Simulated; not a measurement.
Reactions of `CO[SiH2][SiH2]N`.

Program: an electronic-structure code. Geometries: PBE0-D4/def2-TZVP. ΔE: electronic, gas phase. CBS: MP2 limit from def2 TZ/QZ plus the TZ coupled-cluster correction, frozen cores. This one scheme is used for every species. DFT in def2-TZVPP. For Ge, Se outer-core shells are correlated without core-valence functions, which leaves a few kJ/mol of doubt a bond. Scalar relativity is left out up to krypton. Each species was taken in one conformer, which may not be the lowest.

```
                                                                       reaction  r2SCAN-D4 (eV)  PBE-D4 (eV)
                        `CO[SiH2][SiH2]N` + ethanol → `CCO[SiH2]OC` + `N[SiH3]`           -1.26        -1.04
                        `CO[SiH2][SiH2]N` + `CCF` → `CC(F)[SiH2]N` + `CO[SiH3]`            0.14         0.23
             `CO[SiH2][SiH2]N` + `[SH][GeH3]` → `CO[SiH2][S][GeH3]` + `N[SiH3]`           -0.85        -0.74
`CO[SiH2][SiH2]N` + `CO[SiH2][S][GeH3]` → `CO[SiH2]S[SiH2]OC` + `N[SiH2][GeH3]`           -0.48        -0.44
                         `CO[SiH2][SiH2]N` + H₂Se → `CO[SiH2][SeH]` + `N[SiH3]`           -0.76        -0.65
                            `CO[SiH2][SiH2]N` + `BO` → `BO[SiH2]N` + `CO[SiH3]`           -1.15        -0.92
```

Give the CCSD(T)/CBS values in the same order. (Estimate.)

The program gave: -1.32, 0.09, -0.90, -0.49, -0.81, -1.22 eV.

Largest T1 diagnostic: 0.014, for `BO`.

Wall times of runs on species here: PBE0-D4/def2-TZVP vibrational analysis (11 runs), 4.5 s to 2.5 min each. They ran on 2 to 4 threads of various AMD EPYC and Arm Neoverse processors (where recorded), plus one NVIDIA H100 GPU for one of the runs. Some shared hosts and GPUs; development build.
